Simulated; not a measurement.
`C[SiH2]C(F)Br` + H₂ → `FCBr` + `C[SiH3]`  (hydrogenolysis of a C–Si bond)

Program: an electronic-structure code. Geometries: PBE0-D4/def2-TZVP. ΔE: electronic, gas phase. CCSD(T)/CBS adds triple-zeta CCSD(T) − MP2 to the extrapolated MP2 energy (def2 sets, frozen cores). This one scheme is used for every species. Functionals use def2-TZVPP. B3LYP here is the variant with VWN-RPA as its local correlation; programs differ in this. For Br outer-core shells are correlated without core-valence functions, which leaves a few kJ/mol of doubt a bond. Scalar relativity is left out up to krypton. One conformer a species, not always the lowest.

Question: Is it downhill or uphill in electronic energy at CCSD(T)/CBS, and by how much? (An estimate is asked.)

Answer: The calculation gave: Downhill: ΔE = -28.0 kJ/mol.

Question: What do these levels give: r2SCAN-D4, PBE0-D4, B3LYP, HF/def2-TZVPP, CCSD/def2-TZVPP, CCSD(T)/def2-TZVPP? (An estimate is asked.)

Answer: The calculation gave: r2SCAN-D4 -27.2, PBE0-D4 -32.0, B3LYP -45.2, HF/def2-TZVPP -64.3, CCSD/def2-TZVPP -39.3, CCSD(T)/def2-TZVPP -33.1 kJ/mol.

Largest T1 diagnostic among the species: 0.010.

The D4 term adds +14.4 kJ/mol with B3LYP and +8.0 kJ/mol with PBE0; it sums over pairs of atoms, weighted by their polarisabilities, and B3LYP, whose exchange is more repulsive, gets the larger term. From PBE to PBE0 (25 % exact exchange), in def2-TZVPP and without D4, ΔE moves by −5.3 kJ/mol.

Wall-clock times of runs on species here (2 to 11 atoms): PBE0-D4/def2-TZVPP single point (4 runs), 0.05 to 6.5 s each; PBE0-D4/def2-TZVP vibrational analysis (3 runs), 0.15 to 18 s each. They ran on 2 to 4 threads of AMD EPYC 7R13 or Arm Neoverse V2 (where recorded). Some hosts were shared, and the program was a development build.
